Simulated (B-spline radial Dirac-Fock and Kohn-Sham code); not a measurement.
**Electron momentum distribution of Bk⁷⁵⁺: Compton profiles**

System: the Bk⁷⁵⁺ ion, 1s2 2s2 2p6 3s2 3p6 3d4.

The computed values come from an atomic code on a B-spline grid: the impulse approximation on Dirac-Fock densities. pz is in atomic units of momentum; subshell profiles are per electron, for a selection of subshells; open shells are spread over both j values by their weights.

| pz | J total | J 2p3/2 | J 3s1/2 | J 3p1/2 | J 3d5/2 |
| --- | --- | --- | --- | --- | --- |
| 0 | 0.5202 | 0.0142 | 0.0505 | 0.0296 | 0.0218 |
| 1 | 0.5188 | 0.0142 | 0.0499 | 0.0296 | 0.0218 |
| 1.2 | 0.5182 | 0.0142 | 0.0496 | 0.0296 | 0.0218 |
| 1.4 | 0.5174 | 0.0142 | 0.0493 | 0.0296 | 0.0218 |
| 1.6 | 0.5166 | 0.0142 | 0.0489 | 0.0296 | 0.0218 |
| 1.8 | 0.5156 | 0.0142 | 0.0485 | 0.0296 | 0.0218 |
| 2 | 0.5145 | 0.0142 | 0.0480 | 0.0295 | 0.0218 |
| 2.5 | 0.5113 | 0.0142 | 0.0467 | 0.0295 | 0.0218 |
| 3 | 0.5074 | 0.0142 | 0.0451 | 0.0295 | 0.0218 |
| 4 | 0.4975 | 0.0142 | 0.0412 | 0.0293 | 0.0218 |
| 5 | 0.4847 | 0.0142 | 0.0368 | 0.0290 | 0.0218 |
| 7 | 0.4514 | 0.0141 | 0.0274 | 0.0277 | 0.0217 |
| 10 | 0.3869 | 0.0139 | 0.0151 | 0.0237 | 0.0210 |
| 15 | 0.2728 | 0.0131 | 0.00549 | 0.0140 | 0.0177 |
| 20 | 0.1868 | 0.0117 | 0.00431 | 0.00611 | 0.0124 |
| 30 | 0.09749 | 0.00785 | 0.00300 | 0.00134 | 0.00411 |
| 40 | 0.05546 | 0.00446 | 0.000986 | 0.00119 | 0.00113 |
| 60 | 0.02082 | 0.00120 | 0.000145 | 0.000662 | 9.51e-05 |
| 100 | 0.005320 | 0.000104 | 0.000102 | 0.000108 | 2.00e-06 |

J(0) = 0.5202. The 3p3/2 subshell gives the largest part, 25 %.

Mean momentum ⟨p⟩ by subshell (a.u.): 1s1/2 124, 2s1/2 44.2, 2p1/2 57.0, 2p3/2 44.4, 3s1/2 22.9, 3p1/2 27.0, 3p3/2 23.4, 3d3/2 27.9, 3d5/2 26.8.
